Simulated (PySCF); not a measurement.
Trends in electronic spectra. Computed, not measured: PySCF 2.14.0, density-fitted response routines, TDDFT CAM-B3LYP/def2-SVPD, vertical, gas phase, core orbitals frozen in the response. Geometries: GFN2-xTB; one conformer of each isolated species. Triplets are in the Tamm–Dancoff approximation. Ions are computed without counter-ions or solvent.

Question: Rank by computed lowest singlet excitation energy, highest first.
A. `CC1=C(C)[PH2+]C=C1`
B. `C=Cn1ncc(SC)n1`
C. `C[PH+]1C=CCC=C1`
D. `Cc1csc(C(=O)Cl)c1`
E. `CC(C)S[SiH3]`
F. `N[Si](C[SiH3])([SiH3])[SiH3]`
G. `C=CN(C)C(=O)/C=C\F`

Answer: C (6.29 eV), E (5.68 eV), F (5.54 eV), G (5.20 eV), B (4.81 eV), D (4.55 eV), A (3.92 eV).

```tsv
SMILES	S1 (eV)	α (au)	gap (eV)	HOMO (eV)	LUMO (eV)	S1 mainly
C[PH+]1C=CCC=C1	6.29	83.1	9.58	-13.73	-4.15	H→L (97%)
CC(C)S[SiH3]	5.68	86.1	9.08	-8.07	1.01	H→L (43%)
N[Si]([SiH3])([SiH3])C[SiH3]	5.54	134.2	8.77	-8.29	0.47	H→L (68%)
C=CN(C)C(=O)/C=C\F	5.20	86.6	8.15	-8.03	0.13	H-1→L (65%)
C=Cn1ncc(SC)n1	4.81	104.6	7.38	-7.50	-0.12	H→L (96%)
Cc1csc(C(=O)Cl)c1	4.55	106.7	7.35	-8.70	-1.35	H→L (94%)
CC1=C(C)[PH2+]C=C1	3.92	83.5	7.15	-12.81	-5.66	H→L (98%)
```

H and L stand for HOMO and LUMO.

Mean S1 by what the SMILES shows (count): single bonds only 5.61 eV (2); a double or triple bond but no aromatic ring 5.14 eV (3); an aromatic ring 4.68 eV (2).

- `C[PH+]1C=CCC=C1`: Löwdin shares by element: HOMO carbon 62% or more (atoms not listed hold the other 38%); LUMO carbon 68% or more (atoms not listed hold the other 32%).
- `CC(C)S[SiH3]`: Löwdin shares by element: HOMO sulfur 70%, carbon 12% or more, silicon 10%; LUMO silicon 32%, sulfur 21%, hydrogen 19% or more (atoms not listed hold the other 29%).
- `N[Si]([SiH3])([SiH3])C[SiH3]`: Löwdin shares by element: HOMO silicon 43% or more, nitrogen 37% (atoms not listed hold the other 20%); LUMO silicon 61% or more, hydrogen 8% or more (atoms not listed hold the other 31%).
- `C=CN(C)C(=O)/C=C\F`: Löwdin shares by element: HOMO carbon 46% or more, nitrogen 25%, oxygen 12% (atoms not listed hold the other 17%); LUMO carbon 56% or more, oxygen 14% (atoms not listed hold the other 29%).
- `C=Cn1ncc(SC)n1`: Löwdin shares by element: HOMO sulfur 36%, carbon 20% or more, nitrogen 12% or more (atoms not listed hold the other 31%); LUMO carbon 30% or more, nitrogen 30% or more (atoms not listed hold the other 39%).
- `Cc1csc(C(=O)Cl)c1`: Löwdin shares by element: HOMO carbon 60% or more, sulfur 15% (atoms not listed hold the other 25%); LUMO carbon 47% or more, oxygen 16% (atoms not listed hold the other 38%).
- `CC1=C(C)[PH2+]C=C1`: Löwdin shares by element: HOMO carbon 74% or more (atoms not listed hold the other 26%); LUMO carbon 53% or more, phosphorus 14% (atoms not listed hold the other 34%).

Time and hardware: 7 timed runs behind this (TDDFT CAM-B3LYP/def2-SVPD; inputs of 14 to 19 atoms) took 42 s to 3 min of wall time each (median 82 s), on one thread of Arm Neoverse V1 or Intel Xeon 6975P-C (where recorded). Some hosts were shared, so the times are rough.
